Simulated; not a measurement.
Reaction (formal exchange of groups at the Sn–B bond): `F[B](F)[SnH3]` + `C=CCCCl` → `Cl[CH2][SnH3]` + `C=CCB(F)F`

Computed with an electronic-structure code on PBE0-D4/def2-TZVP structures; ΔE is electronic, products minus reactants. CCSD(T)/CBS adds triple-zeta CCSD(T) − MP2 to the extrapolated MP2 energy (def2 sets, frozen cores). DFT in def2-TZVPP. Elements past krypton have def2 core potentials. For Sn outer-core shells are correlated without core-valence functions, which leaves a few kJ/mol of doubt a bond. Each species was taken in one conformer, which may not be the lowest.

```csv
level,ΔE (kJ/mol)
r2SCANh-D4,-27.0
PBE,-21.3
r2SCAN,-27.1
RPA@PBE/def2-TZVPP,-22.0
MP2/def2-TZVPP,-27.3
SCS-MP2/def2-TZVPP,-26.5
CCSD/def2-TZVPP,-25.6
SCS-MP2/def2-QZVPP,-27.9
```

Problem. What does CCSD(T)/CBS give? (Best estimate.)

Solution. The program gave: -27.2 kJ/mol. The listed levels differ from it by 0.2, 5.9, 0.1, 5.2, -0.1, 0.7, 1.6, -0.7 kJ/mol.

Largest T1 diagnostic among the species: 0.014.

From BLYP to BHLYP (50 % exact exchange), in def2-TZVPP and without D4, ΔE moves by −3.1 kJ/mol. Leaving LDA and LC-ωPBE aside and taking each functional with its dispersion term where it has one, the values, not all of them listed here, spread over 11.3 kJ/mol, from B97M-V to revPBE-D4. LDA lies +3.3 kJ/mol from PBE without D4. At CCSD(T), def2-SVP lies +7.9 kJ/mol from the extrapolated value and def2-TZVPP +2.3 kJ/mol.

CCSD(T)/CBS has its own doubt, a few kJ/mol and more with outer-core shells, so smaller differences from it don't rank the levels.

Wall-clock times of runs on species here (7 to 12 atoms): revPBE-D4/def2-TZVPP single point (4 runs), 1.1 to 2.2 s each; PBE0-D4/def2-TZVPP single point (4 runs), 1.4 to 3 s each; MP2/def2-QZVPP single point (4 runs), 12 to 26 s each; CCSD(T)/def2-TZVPP single point (4 runs), 79 s to 3 min each. They ran on 2 to 4 threads of various AMD EPYC and Arm Neoverse processors. The hosts were shared with other jobs. The program was a development build.
